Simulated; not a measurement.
Program: an electronic-structure code.

The input (input.yaml):

```yaml
crystal:
  periodic: [false, false, false]
  atoms:
    - { symbol: Sn, position_ang: [-1.3288, 0.0213, -0.1892] }
    - { symbol: "N", position_ang: [0.3752, -0.649, 1.4474] }
    - { symbol: H, position_ang: [-1.7751, 0.3621, -1.8408] }
    - { symbol: H, position_ang: [-1.9071, 1.3539, 0.706] }
    - { symbol: H, position_ang: [-2.308, -1.3575, 0.1408] }
    - { symbol: H, position_ang: [0.9603, -0.1393, 0.3546] }
    - { symbol: C, position_ang: [1.0316, 0.4327, -0.9211] }
    - { symbol: H, position_ang: [0.5778, -1.6255, 1.6165] }
    - { symbol: H, position_ang: [0.5161, -0.1631, 2.3241] }
    - { symbol: H, position_ang: [0.8494, 1.4949, -1.0764] }
    - { symbol: H, position_ang: [2.0998, 0.355, -0.6931] }
    - { symbol: H, position_ang: [0.9089, -0.0857, -1.8687] }
basis:
  gaussian: { orbitals: def2-SVP }
hamiltonian:
  xc: r2scan
  dispersion: d4
neb:
  order_check: false
  images: 9
  f_tol: 0.05
  max_iterations: 8
  final_atoms:
    - { symbol: Sn, position_ang: [-1.3288, 0.0213, -0.1892] }
    - { symbol: "N", position_ang: [0.3752, -0.649, 1.4474] }
    - { symbol: H, position_ang: [-1.7751, 0.3621, -1.8408] }
    - { symbol: H, position_ang: [-1.9071, 1.3539, 0.706] }
    - { symbol: H, position_ang: [-2.308, -1.3575, 0.1408] }
    - { symbol: H, position_ang: [0.9603, -0.1393, 0.3546] }
    - { symbol: C, position_ang: [1.0316, 0.4327, -0.9211] }
    - { symbol: H, position_ang: [0.5778, -1.6255, 1.6165] }
    - { symbol: H, position_ang: [0.5161, -0.1631, 2.3241] }
    - { symbol: H, position_ang: [0.8494, 1.4949, -1.0764] }
    - { symbol: H, position_ang: [2.0998, 0.355, -0.6931] }
    - { symbol: H, position_ang: [0.9089, -0.0857, -1.8687] }
  initial_path: idpp
```

Run as:

```bash
$ dft run input.yaml --threads 2 --pin off --max-ram 3072MiB --backend cpu --events-out ev --progress --plain --runs-dir out
```

Q: What does the program answer?

A: The input was rejected before any iteration.

```
Error: invalid value for `neb.final_atoms`: is identical to crystal.atoms — the two endpoints must differ for a path to exist
```

Timing: the r2SCAN-D4/def2-SVP path search behind this (12 atoms in its input) lasted 0.02 s of wall time on 2 threads of Arm Neoverse V1. The host was shared with other jobs. The program was a development build.
